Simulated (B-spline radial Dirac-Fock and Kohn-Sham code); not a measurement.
**Db³⁶⁺: scattering cross sections and density moments**

System: Db³⁶⁺ in the configuration [Xe] 4f14 5d1 (predicted ground configuration).

Input file task.json (cfg lists n, l and occupation; rrms is the nuclear radius in fm):

```json
{"items": [{
  "Z": 105,
  "q": 36,
  "cfg": [[1, 0, 2], [2, 0, 2], [2, 1, 6], [3, 0, 2], [3, 1, 6], [3, 2, 10], [4, 0, 2], [4, 1, 6], [4, 2, 10], [4, 3, 14], [5, 0, 2], [5, 1, 6], [5, 2, 1]],
  "A": 268,
  "rrms": 5.9599,
  "do": ["scatter"],
  "s": [0.0, 0.05, 0.1, 0.15, 0.2, 0.25, 0.3, 0.35, 0.4, 0.45, 0.5, 0.6, 0.7, 0.8, 0.9, 1.0, 1.1, 1.2, 1.4, 1.6, 1.8, 2.0, 2.5, 3.0, 3.5, 4.0, 5.0, 6.0],
  "pz": [0, 0.1, 0.2, 0.3, 0.4, 0.5, 0.6, 0.8, 1.0, 1.2, 1.4, 1.6, 1.8, 2.0, 2.5, 3.0, 4.0, 5.0, 7.0, 10.0, 15.0, 20.0, 30.0, 40.0, 60.0, 100.0],
  "hv_scatter": [2000, 5000, 8047.8, 10000, 20000, 50000, 100000, 200000]
}]}
```

Command: `python xray_run.py task.json out`

Method: configuration-average Dirac-Fock orbitals. Computed with a radial B-spline solver.

```
Sum of ⟨r⟩                          : 16.18 bohr
Sum of ⟨r²⟩                         : 5.982 bohr²
Sum of ⟨1/r⟩                        : 972.46 per bohr
Langevin diamagnetic susceptibility : -4.74 × 10⁻⁶ cm³/mol
Lamb shielding (α²/3)Σ⟨1/r⟩         : 17260 ppm
```

Coherent scattering is the Thomson cross section weighted by f₀², without anomalous dispersion; incoherent scattering is Klein-Nishina weighted by S. The Lamb formula is the non-relativistic shielding expression. Electron correlation is left out. A dash stands where the photon energy is too low for the impulse approximation behind that column.

| hν (keV) | coherent (b) | incoherent (b) | incoherent per electron (b) |
| --- | --- | --- | --- |
| 2 | 3115 | – | – |
| 5 | 2870 | – | – |
| 8.0478 | 2500 | 3.732 | 0.0541 |
| 10 | 2249 | 5.082 | 0.0737 |
| 20 | 1270 | 11.19 | 0.162 |
| 50 | 393.1 | 20.65 | 0.299 |
| 100 | 133.9 | 24.77 | 0.359 |
| 200 | 41.62 | 24.15 | 0.350 |
